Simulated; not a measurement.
`FC(F)=N[SiH3]` + `B[SiH](O)[SiH3]` → `B[SiH]([SiH3])O[SiH3]` + `N=C(F)F`  (ligand exchange at the Si–N bond)

Isolated molecules relaxed with PBE0-D4/def2-TZVP; ΔE leaves out vibrations. CCSD(T)/CBS adds triple-zeta CCSD(T) − MP2 to the extrapolated MP2 energy (def2 sets, frozen cores). DFT in def2-TZVPP. B3LYP here is the variant with VWN-RPA as its local correlation; programs differ in this. Each species was taken in one conformer, which may not be the lowest.

`FC(F)=N[SiH3]`:

```xyz
8

F     2.311   -1.066    1.013
C     1.205   -0.402    0.776
F     0.999    0.391    1.816
N     0.521   -0.525   -0.232
Si   -0.950    0.250   -0.722
H    -0.677    0.935   -2.006
H    -1.960   -0.816   -0.920
H    -1.449    1.233    0.275
```

`B[SiH](O)[SiH3]`:

Z-matrix (Å, degrees):
```
Si
O 1 1.659
Si 1 2.364 2 111.5
B 1 1.984 2 112.4 3 -117.5
H 1 1.496 2 110.7 3 117.1
H 2 0.958 1 117.2 3 -60.1
H 3 1.491 1 109.6 2 49.7
H 3 1.488 1 111.9 2 -69.9
H 3 1.488 1 110.2 2 169.1
H 4 1.195 1 123.5 2 12.8
H 4 1.197 1 118.2 2 -172.2
```

`B[SiH]([SiH3])O[SiH3]`:

Z-matrix (Å, degrees):
```
Si
Si 1 2.362
O 1 1.647 2 110.7
B 1 1.986 2 105.6 3 -124.1
H 1 1.495 2 106.0 3 118.2
H 2 1.488 1 111.5 3 67.4
H 2 1.488 1 109.4 3 -172.3
H 2 1.489 1 110.1 3 -52.7
Si 3 1.635 1 143.5 2 52.2
H 4 1.195 1 123.7 2 110.1
H 4 1.197 1 118.1 2 -65.3
H 9 1.488 3 110.1 1 -59.9
H 9 1.487 3 110.4 1 60.3
H 9 1.483 3 108.2 1 -179.7
```

`N=C(F)F`:

Cartesian coordinates in Å:
```
N -0.395 0.517 0.745
C 0.111 -0.295 -0.037
F 0.428 -1.514 0.300
F 0.425 -0.119 -1.307
H -0.569 1.411 0.298
```

```
             level  ΔE (kcal/mol)  difference from CCSD(T)/CBS
           PBE0-D4          -12.0                          1.3
          B3LYP-D4          -13.2                          0.1
           ωB97X-V          -12.7                          0.6
           ωB97M-V          -12.6                          0.7
            B2PLYP          -12.6                          0.7
               PBE          -10.1                          3.2
            r2SCAN          -11.8                          1.5
              PBE0          -11.3                          2.0
     HF/def2-TZVPP          -15.1                         -1.8
SCS-MP2/def2-TZVPP          -13.5                         -0.2
   CCSD/def2-TZVPP          -13.9                         -0.6
CCSD(T)/def2-TZVPP          -13.5                         -0.2
     HF/def2-QZVPP          -15.4                         -2.1
SCS-MP2/def2-QZVPP          -13.4                         -0.1
      HF/CBS(def2)          -15.5                         -2.2
    CCSD/CBS(def2)          -13.7                         -0.4
       CCSD(T)/CBS          -13.3                            0
```

Largest T1 diagnostic among the species: 0.014.

From PBE to PBE0 (25 % exact exchange), in def2-TZVPP and without D4, ΔE moves by −1.1 kcal/mol. In def2-TZVPP, CCSD(T) changes the Hartree–Fock value by +1.7 kcal/mol (the triples alone add +0.4 kcal/mol) and MP2 changes it by +2.4 kcal/mol.

CCSD(T)/CBS has its own doubt, a few kJ/mol and more with outer-core shells, so smaller differences from it don't rank the levels.

Wall-clock times of runs on species here (5 to 14 atoms): PBE0-D4/def2-TZVPP single point (4 runs), 1.9 to 5.5 s each on 2 to 4 threads; wB97X-V/def2-TZVPP single point (4 runs), 6 to 12 s each on 2 to 4 threads; B97M-V/def2-TZVPP single point (3 runs), 7 to 14 s each on 2 threads; MP2/def2-QZVPP single point (4 runs), 11 to 38 s each on 2 to 4 threads; PBE0-D4/def2-TZVP relaxation (4 runs), 26 s to 1.9 min each on 2 to 4 threads; CCSD(T)/def2-TZVPP single point (4 runs), 29 s to 11 min each on 2 to 4 threads. They ran on various Arm Neoverse and Intel Xeon processors. The hosts were shared with other jobs. The program was a development build.
